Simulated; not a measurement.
A geometry optimisation was started from the structure below. C2H9NSi (intended: SMILES C[C@H](N)[SiH3]), torsions set: H5-C1-C2-Si4 = 120 deg, Si4-C2-N3-H9 = 0 deg, N3-C2-Si4-H11 = -60 deg.

```xyz
13

C     -0.6376    -1.0215    -0.9380
C      0.2584     0.1023    -0.4169
N      1.5469    -0.4373     0.0134
Si    -0.5787     0.9690     1.0262
H     -0.9004    -0.8494    -2.0041
H     -1.5745    -1.0661    -0.3432
H     -0.1220    -2.0012    -0.8432
H      0.4150     0.8480    -1.2278
H      1.6793    -0.2031     1.0244
H      2.3041     0.0725    -0.4978
H     -0.7931     0.0079     2.1183
H      0.2759     2.0675     1.5003
H     -1.8734     1.5115     0.5883
```
Charge 0, spin multiplicity 1.

**Question.** What does the optimisation end at, by PBE0/def2-TZVP, restricted?

**Answer.** After 16 energy evaluations the energy has fallen by 8.68 kcal/mol and the intended bonds are there. The end point (C1): minimum. The set torsions now read 60, 62, -62°.

Final geometry:
```xyz
13

C     -0.5848    -1.0712    -0.9088
C      0.2774     0.0933    -0.4491
N      1.5778    -0.4131     0.0067
Si    -0.5839     1.1501     0.8722
H     -1.5295    -0.7253    -1.3350
H     -0.8235    -1.7398    -0.0752
H     -0.0547    -1.6578    -1.6639
H      0.4725     0.7344    -1.3172
H      1.4592    -1.0112     0.8175
H      2.1883     0.3451     0.2878
H     -0.8355     0.2991     2.0706
H      0.3175     2.2666     1.2752
H     -1.8809     1.7300     0.4192
```

Another start of this set ends 0.33 kcal/mol lower at this level (same bonds; that end against this one: another conformation, unsigned C–C–N–H torsions 58/60° against 64/178°; C1). Bonds are judged by distance (1.2 times the sum of covalent radii, 1.32 for bridging hydrogen, 1.5 where pieces are held stiffly; atoms across a flat four-ring of two O, N, S or halogen bridges, and doubly bridged s-block atoms, are not joined).
